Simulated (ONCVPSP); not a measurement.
**Varying the ONCV potential for Th**

Base potential:

ONCVPSP 4.0.1 input, shortened (lines: element, Z, core and valence counts, functional; n l f; lmax; l rc ep ncon nbas qcut; lloc lpopt rc5 dvloc0; l nproj debl; icmod fcfact rcfact), PBE, scalar-relativistic:

```
  Th 90.00   13    4        4      upf
    1    0    2.00
    2    0    2.00
    2    1    6.00
    3    0    2.00
    3    1    6.00
    3    2   10.00
    4    0    2.00
    4    1    6.00
    4    2   10.00
    4    3   14.00
    5    0    2.00
    5    1    6.00
    5    2   10.00
    6    0    2.00
    6    1    6.00
    6    2    2.00
    7    0    2.00
    3
    0    2.80    0.00    3    7    5.10
    1    2.50    0.00    4    8    4.40
    2    3.90    0.00    4    9    3.60
    3    4.10    0.39    4    9    2.90
    4    5    1.80   -1.00
    0    2    2.90
    1    2    1.90
    2    2    3.10
    3    2    2.60
    0    0.00    0.00
```

In the f channel the program set the typed energies aside and used -0.140, 2.460 Ha.

Cutoffs, loose and tight: the cutoffs (Ha) at which the residual kinetic energy of the hardest occupied pseudo-wave falls to 1 and 0.1 mHa per electron. They do not see the model core or the augmentation charge, which bear on the density cutoff. Test errors are all-electron minus pseudo excitation energies from the reference, over the configurations 6s2 6p6 6d2 7s1; 6s2 6p6 6d2 7s0; 6s2 6p6 6d1 7s0; 6s1 6p6 6d2 7s2. A dash means not determined; rows that change the core or the reference have their own tests.

For the base: The cutoffs count occupied waves only; projector 2 of the f channel, the hardest unoccupied one, needs 23 Ha at the loose tolerance.

```csv
change,outcome,"cutoff, loose","cutoff, tight",bound ghosts,GHOST(+) flags above zero,largest test error (meV)
base,"generated, projector energies reset by the program",7.6 Ha,9.5 Ha,none,"s, p, d, f",-225
fully relativistic,"generated, projector energies reset by the program",7.6 Ha,9.7 Ha,none,"s, p3/2, f7/2, p1/2, f5/2",-194
"local potential polynomial inside 1.80 bohr (lpopt 5, dvloc0 2 Ha)","generated, projector energies reset by the program",7.6 Ha,9.5 Ha,none,"s, f",-240
f: rc 4.94,"generated, projector energies reset by the program",7.6 Ha,9.5 Ha,none,"s, p, d",-225
p: nbas 7,"generated, projector energies reset by the program",7.6 Ha,9.9 Ha,none,"s, p, d, f",-227
```

Problem. What comes out with this change to the base: s: qcut 3.7; p: qcut 3.2; d: qcut 2.6; f: qcut 2.1?

Solution. outcome: generated, projector energies reset by the program; cutoff, loose: 4.3 Ha; cutoff, tight: 28 Ha; bound ghosts: none; GHOST(+) flags above zero: s, p, d, f; largest test error (meV): -460.

Cost: 5 timed runs behind this took 5.5 to 9 s of wall time each (median 5.6 s), on one thread (processor not recorded).
